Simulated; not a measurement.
Program: an electronic-structure code.

The input (input.yaml):

```yaml
crystal:
  periodic: [false, false, false]
  atoms:
    - { symbol: B, position_ang: [0.256555, 0.916232, 1.514346] }
    - { symbol: C, position_ang: [0.100345, 0.110945, 0.235412] }
    - { symbol: C, position_ang: [-1.206223, 0.089405, -0.564626] }
    - { symbol: C, position_ang: [1.16199, -0.589343, -0.184467] }
    - { symbol: O, position_ang: [1.268211, -1.379353, -1.30414] }
    - { symbol: H, position_ang: [1.259052, 0.889322, 2.097559] }
    - { symbol: H, position_ang: [-0.611319, 1.567909, 1.924984] }
    - { symbol: H, position_ang: [-1.946792, 0.723384, -0.090184] }
    - { symbol: H, position_ang: [-1.068358, 0.453438, -1.581459] }
    - { symbol: H, position_ang: [-1.627284, -0.912796, -0.628453] }
    - { symbol: H, position_ang: [2.100331, -0.586627, 0.37078] }
    - { symbol: H, position_ang: [0.390491, -1.337617, -1.755652] }
basis:
  gaussian: { orbitals: STO-3G }
hamiltonian:
  xc: hf
neb:
  order_check: false
  images: 9
  f_tol: 0.05
  max_iterations: 8
  final_atoms:
    - { symbol: B, position_ang: [0.256555, 0.916232, 1.514346] }
    - { symbol: C, position_ang: [0.100345, 0.110945, 0.235412] }
    - { symbol: C, position_ang: [-1.206223, 0.089405, -0.564626] }
    - { symbol: C, position_ang: [1.16199, -0.589343, -0.184467] }
    - { symbol: O, position_ang: [1.268211, -1.379353, -1.30414] }
    - { symbol: H, position_ang: [1.259052, 0.889322, 2.097559] }
    - { symbol: H, position_ang: [-0.611319, 1.567909, 1.924984] }
    - { symbol: H, position_ang: [-1.946792, 0.723384, -0.090184] }
    - { symbol: H, position_ang: [-1.068358, 0.453438, -1.581459] }
    - { symbol: H, position_ang: [-1.627284, -0.912796, -0.628453] }
    - { symbol: H, position_ang: [2.100331, -0.586627, 0.37078] }
    - { symbol: H, position_ang: [0.390491, -1.337617, -1.755652] }
  initial_path: idpp
```

Run as:

```bash
$ dft run input.yaml --threads 1 --pin off --max-ram 2048MiB --backend cpu --events-out ev --progress --plain --runs-dir out
```

Problem. What happens when this is run?

Solution. The program refused the input.

```
Error: invalid value for `neb.final_atoms`: is identical to crystal.atoms — the two endpoints must differ for a path to exist
```

The run behind this (12 atoms in its input) lasted 0.05 s of wall time on one thread of AMD EPYC 7R43 (Zen 3). The host was shared, and the program was a development build.
